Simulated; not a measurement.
Hs, 108 electrons, occupied as [Rn] 5f14 6d6 7s2.

Method: scalar-relativistic Kohn-Sham, PBE, spin-polarised, spherical densities, point nucleus; open shells are filled with parallel spins first (spin-orbit coupling, left out, can overturn this in heavy ions); hard spherical wall at 15 bohr; computed with a radial shooting solver on a logarithmic mesh with Libxc functionals.

Energy parts (eV):
part                       energy
total                 -1159886.52
kinetic                1509521.35
electron-nucleus      -3069559.14
Hartree                 417507.58
exchange-correlation    -17356.30

Orbitals (lengths in bohr, moments of r in powers of bohr; <r^-3> diverges for s and p1/2; r(max) is where P^2 peaks):
| orbital | occ. | eigenvalue (eV) | <r^-3> | <r^2> | <r^4> | r(max) |
|---|---|---|---|---|---|---|
| 1s up | 1 | -175161.5 | - | 0.0001580 | 7.694e-08 | 0.005744 |
| 1s down | 1 | -175161.5 | - | 0.0001580 | 7.694e-08 | 0.005744 |
| 2s up | 1 | -35029.73 | - | 0.002312 | 9.620e-06 | 0.03662 |
| 2s down | 1 | -35029.63 | - | 0.002312 | 9.620e-06 | 0.03662 |
| 2p up | 3 | -26822.24 | 97690 | 0.002341 | 0.00001108 | 0.03347 |
| 2p down | 3 | -26822.15 | 97690 | 0.002341 | 0.00001108 | 0.03347 |
| 3s up | 1 | -9281.608 | - | 0.01500 | 0.0003417 | 0.1055 |
| 3s down | 1 | -9281.575 | - | 0.01500 | 0.0003417 | 0.1055 |
| 3p up | 3 | -7083.665 | 25310 | 0.01764 | 0.0004875 | 0.1133 |
| 3p down | 3 | -7083.631 | 25310 | 0.01764 | 0.0004875 | 0.1133 |
| 3d up | 5 | -5677.458 | 2337 | 0.01498 | 0.0003892 | 0.09361 |
| 3d down | 5 | -5677.391 | 2337 | 0.01498 | 0.0003892 | 0.09361 |
| 4s up | 1 | -2590.113 | - | 0.06728 | 0.006448 | 0.2340 |
| 4s down | 1 | -2590.033 | - | 0.06728 | 0.006448 | 0.2340 |
| 4p up | 3 | -1879.555 | 7223 | 0.08398 | 0.01019 | 0.2598 |
| 4p down | 3 | -1879.485 | 7223 | 0.08398 | 0.01019 | 0.2598 |
| 4d up | 5 | -1343.864 | 625.4 | 0.09056 | 0.01241 | 0.2624 |
| 4d down | 5 | -1343.780 | 625.4 | 0.09056 | 0.01241 | 0.2624 |
| 4f up | 7 | -831.2357 | 146.3 | 0.08289 | 0.01163 | 0.2220 |
| 4f down | 7 | -831.1554 | 146.3 | 0.08288 | 0.01163 | 0.2220 |
| 5s up | 1 | -642.0822 | - | 0.2641 | 0.09678 | 0.4693 |
| 5s down | 1 | -641.8871 | - | 0.2641 | 0.09680 | 0.4692 |
| 5p up | 3 | -409.1169 | 1996 | 0.3521 | 0.1749 | 0.5347 |
| 5p down | 3 | -408.9507 | 1995 | 0.3521 | 0.1748 | 0.5348 |
| 5d up | 5 | -217.9684 | 149.8 | 0.4599 | 0.3124 | 0.5904 |
| 5d down | 5 | -217.8089 | 149.8 | 0.4595 | 0.3115 | 0.5904 |
| 5f up | 7 | -42.8399 | 23.27 | 0.7607 | 1.035 | 0.6698 |
| 5f down | 7 | -42.4392 | 23.45 | 0.7506 | 0.9978 | 0.6695 |
| 6s up | 1 | -105.7522 | - | 1.168 | 1.935 | 0.9505 |
| 6s down | 1 | -104.9136 | - | 1.157 | 1.895 | 0.9484 |
| 6p up | 3 | -47.6724 | 349.4 | 1.895 | 5.318 | 1.163 |
| 6p down | 3 | -46.0011 | 358.5 | 1.868 | 5.179 | 1.157 |
| 6d up | 5 | -5.9433 | 12.17 | 5.036 | 48.49 | 1.599 |
| 6d down | 1 | -3.8254 | 11.74 | 5.632 | 67.74 | 1.592 |
| 6f up | 0 | 2.5117 | 0.002826 | 97.65 | 11180 | 10.07 |
| 6f down | 0 | 2.4989 | 0.002267 | 98.90 | 11390 | 10.11 |
| 7s up | 1 | -8.4312 | - | 8.407 | 111.3 | 2.321 |
| 7s down | 1 | -6.7390 | - | 9.300 | 141.4 | 2.373 |
| 7p up | 0 | -1.2945 | 18.51 | 25.36 | 1109 | 3.623 |
| 7p down | 0 | -0.7284 | 12.36 | 32.23 | 1760 | 4.034 |
| 7d up | 0 | 1.3843 | 0.3105 | 80.99 | 8221 | 8.694 |
| 7d down | 0 | 1.4259 | 0.3670 | 84.34 | 8777 | 8.989 |

The highest occupied level is 6d down at -3.825 eV. Spin moment in Bohr magnetons: 4. The pressure on the wall is 0.00000303 GPa.

The run behind this took 0.56 s (wall time) on one thread (processor not recorded).
